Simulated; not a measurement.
Correlation energies from several functionals, in hartree. Species: Rb4+ [Ar] 3d10 4s2 4p3; Mo [Kr] 4d5 5s1; Ru3+ [Kr] 4d5; Ra2+ [Rn]. All-electron calculation, non-relativistic Kohn-Sham, LDA (Slater exchange, Perdew-Wang correlation), spin-polarised, spherical densities, point nucleus. Program: a radial shooting solver on a logarithmic mesh with Libxc functionals. Every spin shell is full or empty, so the densities are truly spherical. Functionals are evaluated on that one density, not self-consistently.

PW92: Rb4+ -3.1304; Mo -3.8147; Ru3+ -3.9144; Ra2+ -9.1253
PZ: Rb4+ -3.1244; Mo -3.8074; Ru3+ -3.9059; Ra2+ -9.1362
Chachiyo: Rb4+ -3.0850; Mo -3.7587; Ru3+ -3.8571; Ra2+ -9.0292
PBE: Rb4+ -1.6456; Mo -2.0798; Ru3+ -2.1334; Ra2+ -5.3940
PBEsol: Rb4+ -1.8854; Mo -2.3681; Ru3+ -2.4237; Ra2+ -6.0310
LYP: Rb4+ -1.6391; Mo -2.0000; Ru3+ -2.0494; Ra2+ -4.7189
P86: Rb4+ -1.8765; Mo -2.3611; Ru3+ -2.4159; Ra2+ -6.0610
AM05: Rb4+ -2.8967; Mo -3.5420; Ru3+ -3.6395; Ra2+ -8.6123
OP (B88): Rb4+ -1.5785; Mo -1.9302; Ru3+ -1.9855; Ra2+ -4.6359
TPSS: Rb4+ -1.6488; Mo -2.0763; Ru3+ -2.1345; Ra2+ -5.3915
SCAN: Rb4+ -1.6511; Mo -2.0871; Ru3+ -2.1217; Ra2+ -5.4179
r2SCAN: Rb4+ -1.6652; Mo -2.1045; Ru3+ -2.1371; Ra2+ -5.4390
B95: Rb4+ -2.0134; Mo -2.5035; Ru3+ -2.5949; Ra2+ -6.7280
Tao-Mo: Rb4+ -1.5750; Mo -1.9967; Ru3+ -2.0528; Ra2+ -5.2768

Cost: 4 timed runs behind this took 0.26 to 0.47 s of wall time each, on one thread (processor not recorded).
